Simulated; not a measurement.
Coupled-cluster diagnostics for AlMe2(OEt) (C₄H₁₁AlO).

Geometry of the singlet (r2SCAN-D4/def2-SVP):

Cartesian coordinates in Å:
```
Al -0.484 0.562 0.825
C -2.285 -0.011 1.318
H -2.250 -0.727 2.160
H -2.790 -0.539 0.491
H -2.935 0.822 1.634
C 0.258 2.318 1.254
H -0.478 3.003 1.707
H 0.668 2.814 0.357
H 1.101 2.229 1.962
O 0.504 -0.535 0.011
C 1.283 -1.408 -0.732
C 1.044 -1.241 -2.224
H 2.357 -1.241 -0.510
H 1.063 -2.455 -0.439
H 1.669 -1.940 -2.804
H -0.012 -1.436 -2.470
H 1.287 -0.215 -2.542
```

Correlated methods freeze 10 core orbitals. In CCSD on the charge 1 doublet the largest single amplitude is 0.48, so its Hartree–Fock determinant may place the open shell otherwise than the density functionals do.

Q: Estimate the CCSD(T) correlation energy, the shares of MP2 and (T), T1 and the reference's ⟨S²⟩ for: charge 0, singlet, own geometry in def2-SVP; charge 1, doublet, vertical in def2-SVP; and the rough time on 4 threads of Arm Neoverse V2 on a shared host.

A: 
```csv
state,basis,correlation (eV),MP2 share (%),(T) share (%),T1,⟨S²⟩ (pure),wall time,remarks
"charge 0, singlet, own geometry",def2-SVP,-25.043,89.5,2.6,0.011,0.00 (0.00),24 s,–
"charge 1, doublet, vertical",def2-SVP,-24.514,86.4,3.1,0.062,0.77 (0.75),2 min,large T1 (0.062)
```
Customary marks for T1 are 0.02 (closed shells), 0.045 (open shells) and about 0.05 (3d metals). T1 exceeds 0.02 in 1 of 2 rows and 0.045 in 1; the higher it lies, the less the single-reference result can be trusted.
